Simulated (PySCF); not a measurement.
## Computed properties of Al2(mu-OMe)2(H)4 (C2H10Al2O2), SMILES C[O][AlH2].C[O][AlH2] (of the two monomers; the molecule is their bridged dimer), neutral, multiplicity 1

Al2(mu-OMe)2(H)4 (C₂H₁₀Al₂O₂), SMILES C[O][AlH2].C[O][AlH2] (of the two monomers; the molecule is their bridged dimer), neutral, multiplicity 1. The structure is a stationary point at B3LYP-D3(BJ)/def2-SVP. The isomer is the one that the SMILES or the coordinates give; other isomers of the formula were not compared. One conformer was computed; it need not be the lowest. All values are computed for the isolated molecule unless a solvent is named; none is compared with measurement here.

**Structure.** The optimised structure has C2h symmetry. All 42 harmonic modes at B3LYP-D3(BJ)/def2-SVP (PySCF) are real, so it is a minimum.

**Vibrations.** The strongest infrared lines (harmonic, unscaled, degenerate partners summed) lie at 754 cm⁻¹ (699 km/mol, H 78 %, Al 19 %), 1921 cm⁻¹ (580 km/mol, H 95 %), 1106 cm⁻¹ (554 km/mol, O 52 %, C 44 %). The softest mode is at 55 cm⁻¹ and the zero-point energy is 72.0 kcal/mol.

**Electronic structure.** M06-2X/def2-TZVP (PySCF) places the frontier levels at -8.85 and 0.11 eV, a gap of 8.96 eV, and gives a dipole moment of 0.00 D and a mean polarisability of 81.9 bohr³.

**Excitations.** TDA-ωB97X/def2-SVPD (PySCF) has S1 at 6.47 eV (192 nm, f = 0.000, dark); the most intense of the 6 singlets computed lies at 8.11 eV (f = 0.29). T1 (TDA) is at 6.19 eV, 0.28 eV under S1. No vertical singlet excitation falls in the visible range (under 3.1 eV).

**NMR.** GIAO shifts at KT2/pcSseg-1 (PySCF) (non-relativistic, atoms alike by connectivity averaged): ¹³C at 55.2 ppm against TMS; ¹H from 4.1 to 4.7 ppm against TMS.
